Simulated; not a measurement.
Species: Li. Configuration: [He] 2s0.5 2p0.5 (fractional occupations, a model configuration). Calculated with a radial shooting solver on a logarithmic mesh with Libxc functionals: non-relativistic Kohn-Sham, BLYP, spin-polarised, spherical densities, point nucleus; open shells are filled with parallel spins first.

Normalised radial functions P(r) = r R(r), r in bohr:

```
   r/bohr * 2p up (the largest magnitude, 0.445, reaches the edge; | marks zero)
  0.02907 *
  0.03252 *
  0.03608 *
  0.04036 *
  0.04514 *
  0.05049 *
  0.05602 *
  0.06266 *
  0.07009 *
  0.07839 *
  0.08698 *
  0.09729 |*
   0.1088 |*
   0.1217 |*
   0.1351 |*
   0.1511 |*
    0.169 |*
    0.189 | *
   0.2114 | *
   0.2346 |  *
   0.2624 |  *
   0.2935 |   *
   0.3282 |    *
   0.3642 |    *
   0.4074 |     *
   0.4556 |       *
   0.5096 |        *
   0.5655 |         *
   0.6325 |           *
   0.7075 |             *
   0.7913 |               *
   0.8781 |                  *
   0.9821 |                    *
    1.099 |                       *
    1.229 |                          *
    1.363 |                              *
    1.525 |                                 *
    1.706 |                                     *
    1.908 |                                        *
    2.134 |                                            *
    2.368 |                                               *
    2.648 |                                                  *
    2.962 |                                                    *
    3.313 |                                                      *
    3.676 |                                                      *
    4.112 |                                                     *
      4.6 |                                                   *
    5.145 |                                               *
    5.709 |                                           *
    6.385 |                                      *
    7.142 |                                *
    7.988 |                          *
    8.864 |                     *
    9.914 |                *
    11.09 |           *
     12.4 |       *
    13.76 |     *
    15.39 |  *
    17.22 | *
```

2p up: eigenvalue -1.395 eV, 0 radial nodes, <r> = 4.72 bohr, 90 % of the charge inside 7.81 bohr.

Cost: the calculation behind this needed 0.08 s on one thread (processor not recorded).
